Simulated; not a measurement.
Reactions of `CS[SiH](O)S`.

Computed with an electronic-structure code on PBE0-D4/def2-TZVP structures; ΔE is electronic, products minus reactants. CCSD(T)/CBS is the MP2 limit (def2-TZVPP, def2-QZVPP) plus CCSD(T) − MP2 in def2-TZVPP, frozen cores. This one scheme is used for every species. Functionals use def2-TZVPP. Triplets are unrestricted, without spin–orbit coupling. Elements past krypton have def2 core potentials. For Br, Sn outer-core shells are correlated without core-valence functions, which leaves a few kJ/mol of doubt a bond. Scalar relativity is left out up to krypton. Each species was taken in one conformer, which may not be the lowest.

```
                                                                              reaction  ωB97M-V (eV)  HF/CBS(def2) (eV)  PBE0-D4 (eV)  PBE-D4 (eV)
                                                       `CS[SiH](O)S` → `CS[Si]O` + H₂S          1.97               1.97          2.12         1.95
                                                          `CS[SiH](O)S` → `OCS[SiH2]S`          1.87               2.01          1.78         1.69
`CS[SiH](O)S` + `[OH][Sn]([OH])([F])[Br]` → `CS[SiH](F)S` + `[OH][Sn]([OH])([OH])[Br]`         -0.11              -0.08         -0.10        -0.09
                         `CS[SiH](O)S` + `BB(N)[SiH3]` → `CS[SiH](N)O` + `BB([SiH3])S`          0.31               0.21          0.33         0.35
                                      `CS[SiH](O)S` → `[CH2]` (triplet) + `O[SiH](S)S`          4.43               2.86          4.40         4.50
                                 `CS[SiH](O)S` + `S[Si]Cl` → `CS[Si]Cl` + `O[SiH](S)S`          0.05               0.09          0.03         0.01
                                           `CS[SiH](O)S` + HCl → `O[SiH](S)Cl` + CH₃SH         -0.42              -0.57         -0.36        -0.33
                                               `CS[SiH](O)S` + H₂ → `O[SiH2]S` + CH₃SH          0.49               0.15          0.53         0.57
                    `CS[SiH](O)S` + `CC1[SiH2]C1=S` → `CS[SiH2]O` + `CC1(S)[SiH2]C1=S`          1.06               1.13          1.08         1.04
                                                      `CS[SiH](O)S` → `O[Si]S` + CH₃SH          2.08               2.03          2.26         2.09
```

(1) Give the CCSD(T)/CBS values in the same order. (Estimate.)

Largest T1 diagnostic: 0.016, for `CC1[SiH2]C1=S`.

## Answers

(1) The program gave: 2.06, 1.90, -0.13, 0.27, 4.41, 0.04, -0.38, 0.51, 1.03, 2.19 eV.

Wall times of runs on species here (2 to 12 atoms): PBE-D4/def2-TZVPP single point (23 runs), 0.1 to 7.5 s each on 2 to 4 threads, plus one NVIDIA H100 GPU for one of the runs; CCSD(T)/def2-QZVPP single point (9 runs), 0.15 s to 9 min each on 2 to 4 threads, plus one NVIDIA H100 GPU for 2 of the runs; MP2/def2-QZVPP single point (14 runs), 3.7 to 64 s each on 2 to 4 threads, plus one NVIDIA H100 GPU for one of the runs; PBE0-D4/def2-TZVP vibrational analysis (18 runs), 0.15 s to 6.4 min each on 2 to 4 threads. They ran on various AMD EPYC, Arm Neoverse and Intel Xeon processors (where recorded). Some hosts and some GPUs were shared, and the program was a development build.
